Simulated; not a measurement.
All-electron atom: Al4+ in 1s1.75 2s2 2p5 3s0.25 (fractional occupations, a model configuration). All-electron calculation, non-relativistic Kohn-Sham, PBE, spin-polarised, spherical densities, point nucleus; open shells are filled with parallel spins first. Program: a radial shooting solver on a logarithmic mesh with Libxc functionals.

Local quantities along the radius. ELF = 1/(1 + alpha^2) is the electron localisation function; alpha = (tau - tau_W)/tau_unif compares the Pauli kinetic energy density with that of the uniform gas (summed over spins); -r V(r) is the screened charge that the Kohn-Sham potential of spin up presents (atomic units).

r (bohr)    ELF     alpha  -r V(r)
0.003852  1.000  0.009211    12.92
0.004343  1.000  0.009370    12.91
0.004858  1.000  0.009541    12.89
0.005477  1.000  0.009750    12.88
0.006127  1.000  0.009975    12.86
0.006908  1.000   0.01025    12.84
0.007726  1.000   0.01055    12.81
0.008711  1.000   0.01092    12.79
0.009744  1.000   0.01133    12.76
0.01099   1.000   0.01184    12.72
0.01229   1.000   0.01239    12.68
0.01385   1.000   0.01310    12.64
0.0155    1.000   0.01388    12.59
0.01747   1.000   0.01490    12.53
0.01954   1.000   0.01604    12.47
0.02204   1.000   0.01753    12.40
0.02465   1.000   0.01924    12.32
0.02779   1.000   0.02154    12.23
0.03108   0.999   0.02425    12.14
0.03505   0.999   0.02797    12.03
0.0392    0.999   0.03249    11.91
0.0442    0.998   0.03893    11.78
0.04943   0.998   0.04705    11.64
0.05574   0.997   0.05910    11.48
0.06234   0.994   0.07501    11.31
0.07029   0.990   0.09979    11.12
0.07862   0.982    0.1342    10.92
0.08864   0.965    0.1906    10.70
0.09915   0.931    0.2726    10.47
0.1118    0.855    0.4114    10.21
0.125     0.726    0.6144    9.952
0.141     0.530    0.9411    9.659
0.1577    0.354     1.352    9.368
0.1778    0.232     1.822    9.036
0.1989    0.185     2.102    8.709
0.2242    0.193     2.045    8.360
0.2508    0.257     1.702    8.050
0.2828    0.389     1.254    7.724
0.3163    0.544    0.9151    7.409
0.3566    0.689    0.6720    7.063
0.3989    0.778    0.5337    6.739
0.4497    0.833    0.4480    6.398
0.503     0.858    0.4063    6.095
0.5672    0.867    0.3913    5.795
0.6344    0.861    0.4022    5.540
0.7153    0.835    0.4450    5.297
0.8       0.781    0.5295    5.096
0.902     0.664    0.7107    4.912
1.009     0.471     1.060    4.776
1.138     0.226     1.849    4.673
1.272     0.090     3.179    4.608
1.435     0.045     4.599    4.549
1.605     0.050     4.375    4.488
1.809     0.116     2.759    4.429
2.024     0.323     1.448    4.386
2.282     0.690    0.6709    4.364
2.552     0.905    0.3243    4.364
2.877     0.977    0.1519    4.355
3.218     0.994   0.07710    4.317
3.629     0.999   0.03864    4.252
4.059     1.000   0.02092    4.184
4.576     1.000   0.01115    4.119

On this mesh the ELF has minima near r = 0.20, 1.4 bohr, which separate the shells, and maxima near 0.57 (0.87).

The run behind this took 0.07 s of wall time on one thread (processor not recorded).
